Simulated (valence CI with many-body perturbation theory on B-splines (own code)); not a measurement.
Og LXX: magnetic and hyperfine properties of the levels

Calculated by relativistic CI+MBPT: three valence electrons over a frozen Dirac-Fock core [Kr] 4d10, radial functions for each j: 7 s, 7 p, 7 d, 7 f, 4 g, 2 h, with the one-electron correlation potential Σ1 (screened to all orders), the two-electron term Σ2, the three-electron term Σ3, Breit, model QED; selected single and double excitations, second order for the rest, scaled by the run's own slope (own B-spline code, finite nucleus).

No measured spectrum was set against this ion. As an estimate, large intervals hold to a few tenths of a per cent, small ones and those within an open d or f shell to about a per cent. The list stops below the first excitations out of the core. Only levels of the ground parity were solved; by the run's estimate the other parity begins above the list, which can be wrong where configurations are misplaced. The start configuration was taken from a lighter ion of the sequence.

A/g_I is the dipole constant over the nuclear g factor μ/I (μ in nuclear magnetons, uniformly magnetised nucleus), B/Q the quadrupole constant per barn. Both hold the static response of the core; the bare values leave it out. Large factors of s and p1/2 electrons are usually good to 5 to 10 %; those of open d and f shells near neutrality can be off by tens of per cent, and small factors of p3/2, d and f electrons come from cancelling terms and can be off by a factor of two or in sign, in half-filled shells by more. B is blank for J = 1/2, where it vanishes, and for nearly pure S terms. Energies count from the lowest level.

Levels are named by their leading jj configuration (3d3/2^4 stands for four electrons in 3d with j = 3/2), which in mixed levels can hold well under half, so a name can repeat and another be missing. Letters in brackets count levels of one name in rising energy.

```tsv
Level	E (cm⁻¹)	g	A/g_I (MHz)	A/g_I bare	B/Q (MHz/b)	B/Q bare
(4f5/2^3) J=9/2	0	0.824	36600	36600	2310	2060
(4f5/2^3) J=3/2	90535	0.820	36700	36700	-1220	-1080
(4f5/2^3) J=5/2	150550	0.820	36700	36600	1380	1240
(4f5/2^2 4f7/2) J=11/2 [a]	458080	0.975	27200	28100	12300	10500
(4f5/2^2 4f7/2) J=9/2 [a]	501680	0.980	27300	28500	-11500	-10200
(4f5/2^2 4f7/2) J=13/2	536750	0.981	27100	28300	47000	40900
(4f5/2^2 4f7/2) J=5/2 [a]	539360	1.001	25300	26300	-25500	-22500
(4f5/2^2 4f7/2) J=7/2 [a]	542470	0.973	27600	28700	-29200	-25700
(4f5/2^2 4f7/2) J=3/2 [a]	543140	1.215	12700	15400	-15900	-14400
(4f5/2^2 4f7/2) J=15/2	575410	0.993	26700	28000	79600	69200
(4f5/2^2 4f7/2) J=7/2 [b]	587770	1.063	21300	22700	11600	9590
(4f5/2^2 4f7/2) J=5/2 [b]	608720	1.063	22000	23700	30400	27000
(4f5/2^2 4f7/2) J=1/2	609430	0.200	79600	76800		
(4f5/2^2 4f7/2) J=3/2 [b]	610080	1.023	25000	26500	9610	8720
(4f5/2^2 4f7/2) J=11/2 [b]	611440	1.021	24500	25800	30700	26000
(4f5/2^2 4f7/2) J=9/2 [b]	652540	1.039	23200	24700	36400	31400
(4f5/2^2 4f7/2) J=7/2 [c]	796720	1.151	16700	19100	77200	67200
(4f5/2 4f7/2^2) J=13/2 [a]	947690	1.059	21500	22900	25500	21800
(4f5/2 4f7/2^2) J=9/2 [a]	997230	1.061	22100	23800	-18500	-15900
(4f5/2 4f7/2^2) J=15/2	1008700	1.067	21500	23100	53200	45800
(4f5/2 4f7/2^2) J=11/2 [a]	1009900	1.097	19000	20700	3450	2260
(4f5/2 4f7/2^2) J=7/2 [a]	1014300	1.073	20600	22000	-28600	-25000
(4f5/2 4f7/2^2) J=3/2 [a]	1027700	1.297	5710	8390	-5190	-4240
(4f5/2 4f7/2^2) J=9/2 [b]	1054100	1.116	17500	19200	17200	14600
(4f5/2 4f7/2^2) J=5/2 [a]	1055000	1.158	15500	17700	-31600	-27700
(4f5/2 4f7/2^2) J=1/2	1077600	0.436	62300	60100		
(4f5/2 4f7/2^2) J=11/2 [b]	1078700	1.063	22000	23700	10300	8890
(4f5/2 4f7/2^2) J=13/2 [b]	1080800	1.040	23200	24700	38100	33600
(4f5/2 4f7/2^2) J=17/2	1089700	1.046	22600	24100	99900	87000
(4f5/2 4f7/2^2) J=3/2 [b]	1103900	0.991	26300	27500	25200	21600
(4f5/2 4f7/2^2) J=5/2 [b]	1118200	0.954	29500	30600	-2400	-1650
(4f5/2 4f7/2^2) J=7/2 [b]	1131600	1.232	9010	11000	62700	54500
(4f5/2 4f7/2^2) J=9/2 [c]	1169700	1.042	23600	25300	17600	15700
(4f5/2 4f7/2^2) J=7/2 [c]	1206400	1.018	25700	27400	20400	17900
(4f5/2 4f7/2^2) J=5/2 [c]	1318200	0.918	32400	33600	67000	58300
(4f7/2^3) J=15/2	1460900	1.110	17700	19300	39900	34400
(4f7/2^3) J=9/2	1506100	1.123	17400	19100	-21400	-18300
(4f7/2^3) J=11/2	1536000	1.123	17300	19100	6700	5820
(4f7/2^3) J=3/2	1544800	1.112	17600	19200	-30100	-25800
(4f7/2^3) J=5/2	1634000	1.083	18900	20100	49300	42500
```

Cost: the run behind this took 36 s (wall time) on one thread of Intel Xeon at 2.3 GHz. The host was shared with other jobs.
